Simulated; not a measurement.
All-electron atom: neutral tellurium in [Kr] 4d10 5s2 5p4.

Calculated with a radial shooting solver on a logarithmic mesh with Libxc functionals: Dirac Kohn-Sham, XLYP, spin-unpolarised, spherical densities, point nucleus; open shells fill j = l - 1/2 first.

Energy parts (hartree):
part                        energy
total                  -6798.05826
kinetic                 7190.06505
electron-nucleus      -16513.49032
Hartree                 2702.67378
exchange-correlation    -177.30677

Orbitals (lengths in bohr, moments of r in powers of bohr; <r^-3> diverges for s and p1/2; r(max) is where P^2 peaks):
| orbital | occ. | eigenvalue (hartree) | r(max) | <r^-3> | <r^2> |
|---|---|---|---|---|---|
| 1s1/2 | 2 | -1161.797 | 0.01793 | - | 0.001048 |
| 2s1/2 | 2 | -178.0928 | 0.1015 | - | 0.01687 |
| 2p1/2 | 2 | -166.8654 | 0.07793 | - | 0.01250 |
| 2p3/2 | 4 | -156.7718 | 0.08264 | 4908 | 0.01379 |
| 3s1/2 | 2 | -35.42400 | 0.2928 | - | 0.1186 |
| 3p1/2 | 2 | -30.80840 | 0.2792 | - | 0.1133 |
| 3p3/2 | 4 | -28.92767 | 0.2897 | 933.8 | 0.1216 |
| 3d3/2 | 4 | -20.78418 | 0.2360 | 148.6 | 0.1030 |
| 3d5/2 | 6 | -20.39086 | 0.2390 | 137.8 | 0.1054 |
| 4s1/2 | 2 | -6.01976 | 0.7011 | - | 0.6609 |
| 4p1/2 | 2 | -4.43368 | 0.7214 | - | 0.7331 |
| 4p3/2 | 4 | -4.07569 | 0.7457 | 177.8 | 0.7867 |
| 4d3/2 | 4 | -1.54770 | 0.8057 | 20.87 | 1.097 |
| 4d5/2 | 6 | -1.49373 | 0.8146 | 19.15 | 1.126 |
| 5s1/2 | 2 | -0.54698 | 1.789 | - | 4.940 |
| 5p1/2 | 2 | -0.23077 | 2.099 | - | 7.880 |
| 5p3/2 | 2 | -0.20165 | 2.197 | 14.15 | 8.780 |

The highest occupied level is 5p3/2 at -5.487 eV. The density falls to 0.001 e/bohr^3 at r = 4.63 bohr.

Cost: the run behind this took 0.21 s of wall time on one thread of Arm Neoverse N1. The host was shared, so the time is rough.
